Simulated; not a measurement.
The gradient vanishes at this geometry of BCl2 (charge +1), reached from a start meant as [BCl2]+ (point group C∞v).

```xyz
3

Cl    -0.1185    -0.0037     0.0020
B     -1.8852    -0.0585     0.0318
Cl     2.0037     0.0622    -0.0338
```
Charge +1, spin multiplicity 1.

Task: A frequency calculation with PBE/def2-TZVP, restricted follows. What does it show?

Result: Minimum. Modes (cm⁻¹): 107, 107, 331, 638. Another start of this set ends 604.8 kJ/mol lower at this level (the intended structure, bonds Cl1–B2, B2–Cl3; D∞h).
